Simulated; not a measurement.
Reactions of C₅H₁₁Cl₂Ga, SMILES `CC(C)(C)[CH2][Ga]([Cl])[Cl]`.

Calculated with an electronic-structure code (gas phase, PBE0-D4/def2-TZVP geometries, no zero-point term in ΔE). CCSD(T)/CBS adds triple-zeta CCSD(T) − MP2 to the extrapolated MP2 energy (def2 sets, frozen cores). This one scheme is used for every species, atoms too. For atomizations the MP2-based limit and the directly extrapolated one differ by several kJ/mol either way, and by 10 to 25 for some Ge, Se and Sn compounds, so smaller differences from it don't rank the levels. DFT in def2-TZVPP. Open shells (•) are unrestricted, without spin–orbit coupling. Spin–orbit coupling would lower the free atoms: a little for C, Cl; clearly for Ga. def2 core potentials past Kr. For Ga, I, Se outer-core shells are correlated without core-valence functions, so the limit isn't a true one: a few kJ/mol of doubt a bond, and 10 to 20 or more in all where bonds break to atoms. Scalar relativity is left out up to krypton. Each species was taken in one conformer, which may not be the lowest.

| reaction | CCSD(T)/CBS(def2) (kJ/mol) |
| --- | --- |
| `CC(C)(C)[CH2][Ga]([Cl])[Cl]` + H₂O → `[OH][Ga]([Cl])[Cl]` + `CC(C)(C)C` | -44 |
| `CC(C)(C)[CH2][Ga]([Cl])[Cl]` + HI → `CC(C)(C)I` + `[CH3][Ga]([Cl])[Cl]` | ? |
| `CC(C)(C)[CH2][Ga]([Cl])[Cl]` + `C[SeH]` → `C[Se][Ga]([Cl])[Cl]` + `CC(C)(C)C` | -103 |
| `CC(C)(C)[CH2][Ga]([Cl])[Cl]` + propene → `C=C(C)CC(C)(C)C` + `[Cl][GaH][Cl]` | 37 |
| `CC(C)(C)[CH2][Ga]([Cl])[Cl]` → `[CH3][Ga]([Cl])[Cl]` + isobutene | 94 |
| `CC(C)(C)[CH2][Ga]([Cl])[Cl]` + H₂ → `[CH3][Ga]([Cl])[Cl]` + `CC(C)C` | -54 |
| `CC(C)(C)[CH2][Ga]([Cl])[Cl]` → 5 C• + 2 Cl• + Ga• + 11 H• | 7249 |
| `CC(C)(C)[CH2][Ga]([Cl])[Cl]` + silanol → `[SiH3][O][Ga]([Cl])[Cl]` + `CC(C)(C)C` | -61 |
| `CC(C)(C)[CH2][Ga]([Cl])[Cl]` + CH₃OH → `C[O][Ga]([Cl])[Cl]` + `CC(C)(C)C` | ? |
| `CC(C)(C)[CH2][Ga]([Cl])[Cl]` + `C[SiH](F)F` → `CC(C)(C)C[Si](C)(F)F` + `[Cl][GaH][Cl]` | ? |

Fill in the missing values. (Best estimate.)

The program gave: `CC(C)(C)[CH2][Ga]([Cl])[Cl]` + HI → `CC(C)(C)I` + `[CH3][Ga]([Cl])[Cl]`: -13.5 kJ/mol; `CC(C)(C)[CH2][Ga]([Cl])[Cl]` + CH₃OH → `C[O][Ga]([Cl])[Cl]` + `CC(C)(C)C`: -45.4 kJ/mol; `CC(C)(C)[CH2][Ga]([Cl])[Cl]` + `C[SiH](F)F` → `CC(C)(C)C[Si](C)(F)F` + `[Cl][GaH][Cl]`: +4.9 kJ/mol.

Largest T1 diagnostic: 0.013, for Ga•.

Wall-clock times of runs on species here (2 to 24 atoms): PBE0-D4/def2-TZVPP single point (21 runs), 0.05 to 15 s each on 2 to 6 threads, plus one NVIDIA H100 GPU for 5 of the runs; PBE0-D4/def2-TZVP relaxation (21 runs), 0.15 s to 2.1 min each on 2 to 6 threads, plus one NVIDIA H100 GPU for 5 of the runs; CCSD(T)/def2-TZVPP single point (21 runs), 0.1 s to 7.5 min each on 2 to 6 threads, plus one NVIDIA H100 GPU for 6 of the runs; PBE0-D4/def2-TZVP vibrational analysis (17 runs), 0.15 s to 4.7 min each on 2 to 4 threads, plus one NVIDIA H100 GPU for one of the runs. They ran on various AMD EPYC, Arm Neoverse and Intel Xeon processors (where recorded). Some hosts and some GPUs were shared, so the times are rough. The program was a development build.
